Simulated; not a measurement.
Reactions of `[F][In]([F])[SiH3]`.

Isolated molecules relaxed with PBE0-D4/def2-TZVP; ΔE leaves out vibrations. CCSD(T)/CBS is the MP2 limit (def2-TZVPP, def2-QZVPP) plus CCSD(T) − MP2 in def2-TZVPP, frozen cores. This one scheme is used for every species. Elements past krypton have def2 core potentials. For Ge, In, Se outer-core shells are correlated without core-valence functions, which leaves a few kJ/mol of doubt a bond. Scalar relativity is left out up to krypton. Each species was taken in one conformer, which may not be the lowest.

Question: Order these by ΔE at CCSD(T)/CBS, lowest first. (Best estimate.)
A. `[F][In]([F])[SiH3]` + `NB(O)O[SiH3]` → `NB(O[SiH3])O[SiH3]` + `[F][InH][F]`
B. `[F][In]([F])[SiH3]` + `N=C[SeH]` → `[SiH3]/N=C\[SeH]` + `[F][InH][F]`
C. `[F][In]([F])[SiH3]` + H₂O → `[OH][In]([F])[F]` + SiH₄
D. `[F][In]([F])[SiH3]` + silanol → `[F][In]([F])[O][SiH3]` + SiH₄
E. `[F][In]([F])[SiH3]` + `CO[SiH](Cl)OC` → `CO[SiH](Cl)O[SiH3]` + `[CH3][In]([F])[F]`
F. `[F][In]([F])[SiH3]` + `CC[SiH](F)[SiH3]` → `C[CH2][In]([F])[F]` + `F[SiH]([SiH3])[SiH3]`
G. `[F][In]([F])[SiH3]` + `[CH3][Ge][OH]` → `[CH3][Ge][O][SiH3]` + `[F][InH][F]`
H. `[F][In]([F])[SiH3]` + `[OH][Al-]1([F])[O]C(C(F)(F)F)=CC(C(F)(F)F)=[O+]1` → `FC(F)(F)C1=CC(C(F)(F)F)=[O+][In-]([F])([F])[O]1` + `[OH][Al]([F])[SiH3]`

Answer: E (-155.1 kJ/mol), G (-50.5 kJ/mol), A (-40.6 kJ/mol), B (+3.0 kJ/mol), D (+27.7 kJ/mol), C (+43.4 kJ/mol), F (+61.1 kJ/mol), H (+175.3 kJ/mol).

Largest T1 diagnostic: 0.018, for `[OH][In]([F])[F]`.

Wall-clock times of runs on species here (3 to 18 atoms): PBE0-D4/def2-TZVPP single point (22 runs), 0.2 to 14 s each on 2 to 11 threads, plus one NVIDIA H100 GPU for 5 of the runs; PBE0-D4/def2-TZVP vibrational analysis (16 runs), 0.8 s to 7.9 min each on 2 to 4 threads. They ran on various AMD EPYC, Arm Neoverse and Intel Xeon processors (where recorded). Some hosts and some GPUs were shared with other jobs. The program was a development build.
